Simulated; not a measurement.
Consider the formal exchange of groups at a Ge–O bond: `CC(C)[O][GeH2][F]` + `C=CC(C)Cl` → `C[CH](Cl)[GeH2][F]` + `C=COC(C)C`.

Gas-phase electronic energies from the program, PBE0-D4/def2-TZVP geometries. CCSD(T)/CBS adds triple-zeta CCSD(T) − MP2 to the extrapolated MP2 energy (def2 sets, frozen cores). Functionals use def2-TZVPP. For Ge outer-core shells are correlated without core-valence functions, which leaves a few kJ/mol of doubt a bond. Scalar relativity is left out up to krypton. One conformer a species, not always the lowest.

(1) Is it downhill or uphill in electronic energy at CCSD(T)/CBS, and by how much? (Estimate.)

(2) What do these levels give: ωB97M-V, r2SCAN, HF/def2-TZVPP, CCSD/def2-TZVPP, CCSD(T)/def2-TZVPP, MP2/def2-QZVPP? (Estimate.)

Largest T1 diagnostic among the species: 0.012.

Answers

(1) The calculation gave: Uphill: ΔE = +81.5 kJ/mol.

(2) The program gave: ωB97M-V 76.6, r2SCAN 73.7, HF/def2-TZVPP 95.3, CCSD/def2-TZVPP 85.3, CCSD(T)/def2-TZVPP 83.5, MP2/def2-QZVPP 85.7 kJ/mol.

In def2-TZVPP, CCSD(T) changes the Hartree–Fock value by −11.8 kJ/mol (the triples alone add −1.8 kJ/mol) and MP2 changes it by −8.9 kJ/mol. From PBE to PBE0 (25 % exact exchange), in def2-TZVPP and without D4, ΔE moves by +4.4 kJ/mol.

Wall times of runs on species here: PBE0-D4/def2-TZVP vibrational analysis (3 runs), 1.8 to 2.8 min each. They ran on 2 to 4 threads of AMD EPYC 7R13 or Arm Neoverse V1 (where recorded), plus one NVIDIA H100 GPU for 2 of the runs. Some shared hosts and GPUs; development build.
